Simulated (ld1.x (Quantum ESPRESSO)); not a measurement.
# Logarithmic derivatives: Pr, ultrasoft

```json
{"Element": "praseodymium (Pr)", "Generator": "ld1.x (Quantum ESPRESSO) 7.5", "Type": "ultrasoft", "Functional": "PBE", "Relativity": "scalar-relativistic", "Frozen core": "[Kr] 4d10", "Valence charge": "13", "Reference configuration": "4f2 5s2 5p6 5d0 6s0 6p0 (charge +3)", "Partial waves": "5s (bound): rcut 1.85, rcutus 1.95 bohr; 6s (bound, empty): rcut 1.85, rcutus 1.95 bohr; 5p (bound): rcut 2.10, rcutus 2.30 bohr; 6p (bound, empty): rcut 2.10, rcutus 2.30 bohr; 5d (bound, empty): rcut 1.85, rcutus 2.30 bohr; 5d channel at 2.5 Ry: rcut 1.85, rcutus 2.30 bohr; 4f (bound): rcut 1.30, rcutus 1.50 bohr; 4f channel at -0.15 Ry: rcut 1.30, rcutus 1.50 bohr", "Local potential": "all-electron potential smoothed inside 2.15 bohr (lloc = -1)", "Core correction": "a·sin(br)/r model core, default radius (core density twice the valence density)", "Augmentation charge": "built from norm-conserving waves at rcut, not smoothed further"}
```

The phase is arctan(r·u′/u) with u = r·R(r), unwrapped; energies in Ry, scanned from -7 to 5 Ry. A pole is an energy at which the radial function vanishes at the test radius. The pseudo phase is shifted by a multiple of π to meet the all-electron one at the reference energy, and phase errors are pseudo minus all-electron; the curves can meet again beyond the range given. Levels narrower than the energy grid can be missing from the lists of poles.

```tsv
channel	radius (bohr)	reference energy (Ry)	poles, all-electron	poles, pseudo	unbroken range about the reference energy with phases within 0.05 rad	phase error 1 Ry above the reference energy (rad)
s	2.50	-1.54	-4.50, 4.02	-4.50, -2.40	not even at the reference energy	+0.789
p	2.50	-1.20	-2.84	-3.29, -2.26	not even at the reference energy	+0.243
d	2.50	-1.76	-0.24	-2.76, 0.49	-2.0 to -1.0	+0.057
f	2.50	-2.19	-2.09, 3.12	-2.08	below -1.2	+0.049
```

A Bessel basis up to 400 Ry misses an occupied level by 0.75 Ry, so cutoffs and ghosts were not judged. Its overlap operator is not positive definite in a basis up to 400 Ry (lowest eigenvalue f -0.01), so the file is unfit for use: the generalised eigenproblem breaks down once the basis is large enough, and its test numbers describe a broken file.

Phases in the d channel:

```tsv
E (Ry)	all-electron	pseudo
-7.00	1.387	4.521
-6.48	1.376	4.507
-5.96	1.362	4.489
-5.44	1.345	4.465
-4.92	1.323	4.432
-4.40	1.292	4.380
-3.88	1.247	4.284
-3.36	1.172	4.003
-2.84	1.019	1.797
-2.32	0.571	0.851
-1.80	-0.675	-0.674
-1.28	-1.282	-1.246
-0.76	-1.475	-1.418
-0.24	-1.571	-1.501
0.28	-1.636	-1.554
0.80	-1.691	-1.593
1.32	-1.748	-1.625
1.84	-1.820	-1.656
2.36	-1.930	-1.688
2.88	-2.146	-1.727
3.40	-2.712	-1.779
3.92	-3.733	-1.860
4.44	-4.232	-2.022
4.96	-4.424	-2.483
```

Run time: the calculation behind this needed 1.3 s of wall time on one thread (processor not recorded).
